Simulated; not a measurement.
An input meant for Li₉F₉ (started as a model of: (LiF)9 cage of four- and six-membered rings) (charge 0, singlet).

```yaml
crystal:
  periodic: [false, false, false]
  atoms:
    - {symbol: Li, position_ang: [0.003304, 2.476306, 0.208784]}
    - {symbol: F, position_ang: [-1.613439, 1.801427, -0.223851]}
    - {symbol: Li, position_ang: [-1.535672, 1.053605, 1.452502]}
    - {symbol: F, position_ang: [0.001089, 1.876432, 1.926722]}
    - {symbol: Li, position_ang: [1.536311, 1.049303, 1.454981]}
    - {symbol: F, position_ang: [1.618854, 1.796871, -0.221238]}
    - {symbol: Li, position_ang: [1.538168, 0.731198, -1.636648]}
    - {symbol: F, position_ang: [0.003118, 0.729850, -2.588933]}
    - {symbol: Li, position_ang: [-1.533458, 0.735468, -1.639093]}
    - {symbol: F, position_ang: [-1.616870, -1.089788, -1.448167]}
    - {symbol: Li, position_ang: [0.000338, -1.057787, -2.248490]}
    - {symbol: F, position_ang: [1.616190, -1.094285, -1.445541]}
    - {symbol: Li, position_ang: [-1.538824, -1.782477, 0.182678]}
    - {symbol: F, position_ang: [-1.619034, -0.704826, 1.668268]}
    - {symbol: F, position_ang: [1.614328, -0.709367, 1.670896]}
    - {symbol: Li, position_ang: [1.533455, -1.786819, 0.185142]}
    - {symbol: F, position_ang: [-0.004207, -2.606479, 0.661780]}
    - {symbol: Li, position_ang: [-0.003652, -1.418642, 2.040218]}
basis:
  gaussian: {orbitals: def2-SVP}
hamiltonian: {xc: {name: B2PLYP}}
accuracy: high
smearing: {width: 0.1}
```

```sh
$ dft run in.yaml --threads 4 --pin off --events-out ev --progress --plain --max-ram 6963MiB
```

Output, abridged:

```
Error: YAML parse error: error: line 26 column 1: unknown field `smearing`, expected one of crystal, accuracy, basis, kpoints, hamiltonian, magnetization, projection, total_charge, correlation, batch, efield, external_charges, scf, relax, neb, saddle, md, ramp, phonons, dielectric, real_time, elastic, magnetic_configurations, gw, evaluate, workflow, output, checkpoint, execution
24 | hamiltonian: {xc: {name: B2PLYP}}
25 | accuracy: high
26 | smearing: {width: 0.1}
```

Problem. What is wrong with this run?

Solution. The input holds a key that doesn't belong there. The input was rejected before any iteration.

Run time: the calculation behind this (18 atoms in its input) lasted 0.05 s of wall time on 4 threads of Arm Neoverse V1. The host was shared, and the program was a development build.
